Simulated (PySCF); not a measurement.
Two-component Hartree-Fock for Hs(72+) (hassium, charge +72)

Start: [Kr]. Calculated with PySCF 2.14 in an even-tempered Gaussian basis (15 s from 15 bohr⁻², ratio 2.8; 14 p from 20 bohr⁻², ratio 2.8; 9 d from 35 bohr⁻², ratio 2.8; 4 f from 85 bohr⁻², ratio 3): generalised Hartree-Fock with the X2C-1e Hamiltonian and a Gaussian nucleus; spin-orbit coupling (SO) screened by Boettger's factors.

| spinor shell | electrons | ε, screened SO (eV) | weight of nominal j (screened SO) | rms radius, screened SO (bohr) |
| --- | --- | --- | --- | --- |
| 1s1/2 | 2 | -178951.7 | 1.000 | 0.0116 |
| 2s1/2 | 2 | -39785.9 | 1.000 | 0.0475 |
| 2p1/2 | 2 | -38747.2 | 1.000 | 0.0390 |
| 2p3/2 | 4 | -29925.3 | 1.000 | 0.0508 |
| 3s1/2 | 2 | -13970.0 | 1.000 | 0.121 |
| 3p1/2 | 2 | -13506.1 | 1.000 | 0.114 |
| 3p3/2 | 4 | -11293.4 | 1.000 | 0.136 |
| 3d3/2 | 4 | -10624.2 | 1.000 | 0.116 |
| 3d5/2 | 6 | -10221.7 | 1.000 | 0.121 |
| 4s1/2 | 2 | -6634.4 | 1.000 | 0.254 |
| 4p1/2 | 2 | -6433.1 | 1.000 | 0.245 |
| 4p3/2 | 4 | -5685.1 | 1.000 | 0.272 |

| quantity | screened SO |
| --- | --- |
| E (hartree) | -38009.61137 |
| M_J | 0 |
| ⟨J²⟩ | 0.000 |
| ⟨L²⟩ | 0.468 |
| ⟨S²⟩ | 0.468 |

Breit and QED terms are absent; they matter most for the inner s and p1/2 levels.

Densities and radii are taken from the X2C orbitals without a picture-change correction, which distorts them close to the nucleus.
